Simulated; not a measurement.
Consider the formal exchange of groups at a Ga–N bond: `[NH2][GaH][NH2]` + ethane → `C[CH2][GaH][NH2]` + NH₃.

Program: an electronic-structure code. Geometries: PBE0-D4/def2-TZVP. ΔE: electronic, gas phase. CCSD(T)/CBS adds triple-zeta CCSD(T) − MP2 to the extrapolated MP2 energy (def2 sets, frozen cores). This one scheme is used for every species. Functionals use def2-TZVPP. B3LYP here is the variant with VWN-RPA as its local correlation; programs differ in this. For Ga outer-core shells are correlated without core-valence functions, which leaves a few kJ/mol of doubt a bond. Scalar relativity is left out up to krypton. Each species was taken in one conformer, which may not be the lowest.

| level | ΔE (kJ/mol) |
| --- | --- |
| r2SCAN-D4 | 56.4 |
| r2SCANh-D4 | 57.0 |
| BHLYP-D4 | 60.7 |
| ωB97M-V | 55.1 |
| r2SCAN | 57.5 |
| B3LYP | 61.4 |
| MP2/def2-SVP | 65.3 |
| CCSD(T)/def2-SVP | 63.6 |

(1) What does CCSD(T)/CBS give? (Best estimate.)

(2) What do rigid-rotor, harmonic-oscillator terms from PBE0-D4/def2-TZVP frequencies (298.15 K, 1 bar) make of the CCSD(T)/CBS value? (Estimate.)

Largest T1 diagnostic among the species: 0.013.

## Answers

(1) Computed: +54.4 kJ/mol. The listed levels differ from it by 2.0, 2.6, 6.3, 0.7, 3.1, 7.0, 10.9, 9.2 kJ/mol.

(2) The program gave: ΔZPE = +0.1 kJ/mol, ΔH = +54.7 kJ/mol, ΔS = -11 J/(mol·K), ΔG = +58.1 kJ/mol.

From BLYP to BHLYP (50 % exact exchange), in def2-TZVPP and without D4, ΔE moves by +6.8 kJ/mol. The D4 term adds −5.6 kJ/mol with B3LYP and −3.2 kJ/mol with PBE0; it sums over pairs of atoms, weighted by their polarisabilities, and B3LYP, whose exchange is more repulsive, gets the larger term. At CCSD(T), def2-SVP lies +9.2 kJ/mol from the extrapolated value and def2-TZVPP +1.0 kJ/mol.

CCSD(T)/CBS has its own doubt, a few kJ/mol and more with outer-core shells, so smaller differences from it don't rank the levels.

Wall-clock times of runs on species here (4 to 12 atoms): CCSD(T)/def2-SVP single point (4 runs), 0.5 to 8 s each; PBE0-D4/def2-TZVPP single point (4 runs), 0.46 to 3.2 s each; r2SCANh-D4/def2-TZVPP single point (4 runs), 1.1 to 6 s each; B97M-V/def2-TZVPP single point (4 runs), 1.2 to 9 s each; wB97M-V/def2-TZVPP single point (4 runs), 1.9 to 12 s each; PBE0-D4/def2-TZVP vibrational analysis (4 runs), 7.5 s to 2.8 min each. They ran on 2 to 4 threads of AMD EPYC 7R13 or Arm Neoverse V1 (where recorded). Some hosts were shared, so the times are rough. The program was a development build.
